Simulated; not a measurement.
Isolated molecules relaxed with PBE0-D4/def2-TZVP; ΔE leaves out vibrations. CBS: MP2 limit from def2 TZ/QZ plus the TZ coupled-cluster correction, frozen cores. DFT in def2-TZVPP. Each species was taken in one conformer, which may not be the lowest.

Consider the ligand exchange at the Si–O bond: `O=C(O)O[SiH2][SiH3]` + `BN[SiH2]Cl` → `BN([SiH2][SiH3])[SiH2]Cl` + `O=C(O)O`.

`O=C(O)O[SiH2][SiH3]`:

```xyz
12

O    -0.221   -0.369    1.633
C     0.073   -1.354    0.998
O    -0.145   -2.603    1.400
O     0.647   -1.341   -0.188
Si    1.021    0.186   -0.850
Si   -0.809    1.639   -0.721
H    -0.566   -2.542    2.266
H     2.216    0.709   -0.142
H     1.393   -0.172   -2.240
H    -2.064    0.842   -0.727
H    -0.739    2.484    0.494
H    -0.806    2.520   -1.923
```

`BN[SiH2]Cl`:

```xyz
9

B    -0.981    0.819    0.932
N     0.191    0.108    0.635
Si    0.522   -0.714   -0.851
Cl    1.913    0.310   -1.967
H    -1.847    0.870    0.108
H    -1.095    1.353    1.996
H     0.913    0.089    1.342
H     1.116   -2.041   -0.574
H    -0.733   -0.794   -1.621
```

`BN([SiH2][SiH3])[SiH2]Cl`:

Z-matrix (Å, degrees):
```
Si
N 1 1.770
Si 1 2.340 2 110.9
H 1 1.486 2 108.7 3 -122.7
H 1 1.489 2 106.8 3 120.3
B 2 1.412 1 118.6 3 73.7
Si 2 1.734 1 120.3 3 -104.4
H 3 1.487 1 109.7 2 -57.5
H 3 1.486 1 110.1 2 62.5
H 3 1.488 1 109.7 2 -177.2
H 6 1.198 2 120.2 1 -178.3
H 6 1.200 2 119.1 1 1.9
Cl 7 2.057 2 109.3 1 61.3
H 7 1.479 2 110.4 1 -55.3
H 7 1.476 2 109.5 1 -179.8
```

`O=C(O)O`:

```xyz
6

O    -0.999    0.755   -0.410
C    -0.089    0.067   -0.037
O     0.673   -0.698   -0.814
O     0.322   -0.055    1.223
H     0.345   -0.581   -1.714
H    -0.252    0.511    1.752
```

```csv
species,PBE-D4 energy (Eh)
`O=C(O)O[SiH2][SiH3]`,-845.98907
`BN[SiH2]Cl`,-832.00838
`BN([SiH2][SiH3])[SiH2]Cl`,-1413.12599
`O=C(O)O`,-264.85793
```

(1) Work out ΔE.

Largest T1 diagnostic among the species: 0.015.

## Answers

(1) ΔE = (-1413.12599) + (-264.85793) − (-845.98907) − (-832.00838) = 0.01353 Eh = +35.5 kJ/mol. CCSD(T)/CBS gives +40.1 kJ/mol.

In def2-TZVPP, CCSD(T) changes the Hartree–Fock value by −15.3 kJ/mol (the triples alone add −2.0 kJ/mol) and MP2 changes it by −17.8 kJ/mol. The D4 term adds −10.7 kJ/mol with B3LYP and −6.3 kJ/mol with PBE0; it sums over pairs of atoms, weighted by their polarisabilities, and B3LYP, whose exchange is more repulsive, gets the larger term.

B3LYP here is the variant with VWN-RPA as its local correlation; programs differ in this.

Wall times of runs on species here (6 to 15 atoms): PBE-D4/def2-TZVPP single point (4 runs), 1.2 to 4.9 s each on 2 threads, plus one NVIDIA H100 GPU for 2 of the runs; PBE0-D4/def2-TZVPP single point (4 runs), 1.4 to 6.5 s each on 2 threads, plus one NVIDIA H100 GPU for 2 of the runs; PBE0-D4/def2-TZVP relaxation (4 runs), 11 to 71 s each on 2 threads, plus one NVIDIA H100 GPU for 2 of the runs; CCSD(T)/def2-TZVPP single point (4 runs), 4 to 32 s each on 2 threads, plus one NVIDIA H100 GPU for 2 of the runs; PBE0-D4/def2-TZVP vibrational analysis (2 runs), 41 to 60 s each on 2 threads. They ran on AMD EPYC 7R13 or Arm Neoverse V2 (where recorded). Some hosts and some GPUs were shared, so the times are rough. The program was a development build.
